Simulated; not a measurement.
`[CH3][Ge]([OH])([OH])[SiH3]` and `[OH][Ge]([OH])([SiH3])[GeH3]` differ in one atom or group.

PBE0-D4/def2-TZVP geometries, multiplicity 1. Each molecule was computed in one conformer, which needn't be the lowest.

Scalar relativity is left out up to krypton.

```json
{"property": "LUMO energy (PBE/def2-TZVPP) / eV", "`[CH3][Ge]([OH])([OH])[SiH3]`": "-0.75"}
{"property": "HOMO–LUMO gap (ωB97M-V/def2-TZVPP) / eV", "`[CH3][Ge]([OH])([OH])[SiH3]`": "11.69"}
{"property": "HOMO energy (B3LYP/def2-TZVPP) / eV", "`[CH3][Ge]([OH])([OH])[SiH3]`": "-7.61"}
{"property": "size of the dipole moment (B3LYP/def2-TZVPP) / D", "`[CH3][Ge]([OH])([OH])[SiH3]`": "0.57"}
{"property": "size of the dipole moment (PBE/def2-TZVPP) / D", "`[CH3][Ge]([OH])([OH])[SiH3]`": "0.57"}
{"property": "HOMO energy (ωB97M-V/def2-TZVPP) / eV", "`[CH3][Ge]([OH])([OH])[SiH3]`": "-9.92"}
```

(1) Give the same properties after the change, and the shifts. (Estimate.)

Answers

(1) Computed: 
```csv
property,`[OH][Ge]([OH])([SiH3])[GeH3]`,shift
LUMO energy (PBE/def2-TZVPP) / eV,-1.34,-0.59
HOMO–LUMO gap (ωB97M-V/def2-TZVPP) / eV,10.66,-1.03
HOMO energy (B3LYP/def2-TZVPP) / eV,-7.34,0.27
size of the dipole moment (B3LYP/def2-TZVPP) / D,1.87,1.30
size of the dipole moment (PBE/def2-TZVPP) / D,1.76,1.19
HOMO energy (ωB97M-V/def2-TZVPP) / eV,-9.52,0.40
```

With PBE0 the HOMO rises by 0.28 eV and the LUMO falls by 0.65 eV, so the gap narrows by about 0.93 eV. PBE moves the HOMO by 0.13 eV and ωB97M-V by 0.40 eV. Dipoles are sizes alone; their direction can turn.

B3LYP here is the variant with VWN-RPA as its local correlation; programs differ in this.

Positive LUMOs are unbound, so they and the gaps depend on the basis.

Wall-clock times of runs on species here (13 atoms): PBE0-D4/def2-TZVPP single point (2 runs), 2.8 to 5 s each; wB97M-V/def2-TZVPP single point (2 runs), 3.6 to 4.8 s each; PBE0-D4/def2-TZVP relaxation (2 runs), 54 to 59 s each. They ran on one NVIDIA H100 GPU, with 2 threads of AMD EPYC 7R13. The hosts and some GPUs were shared, and the program was a development build.
